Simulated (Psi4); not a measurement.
Intended: GeI, charge +1, singlet, geometry from GFN2-xTB (a state made from the parent by changing its charge) (all electrons, no relativity), M06-L/STO-3G in Psi4.

Here is a job for Psi4.
```
memory 2 GB

molecule {
1 1
  Ge   -0.00000000   -0.00000000   -1.52512381
  I     0.00000000    0.00000000    0.92082947
}

set basis sto-3g
set scf_type pk

enrgy('m06-l')
print_variables()
```

It wrote (shortened):

```
Traceback (most recent call last):
  File "psi4", line 375, in <module>
  File "<string>", line 23, in <module>

NameError: name 'enrgy' is not defined

Printing out the relevant lines from the Psithon --> Python processed input file:
      I     0.00000000    0.00000000    0.92082947
    """)
    core.IO.set_default_namespace("")
    core.set_global_option("BASIS", "sto-3g")
    core.set_global_option("SCF_TYPE", "pk")
--> enrgy('m06-l')
    print_variables()

!--------------------------------!
!                                !
!  name 'enrgy' is not defined   !
!                                !
!--------------------------------!
```

Diagnose this run.

The driver's name is misspelt. The program stops before any SCF cycle: `NameError: name 'enrgy' is not defined`. Mend: energy(...).
```diff
-enrgy('m06-l')
+energy('m06-l')
 print_variables()
```
The mended run converges to -8905.89342 Eh.
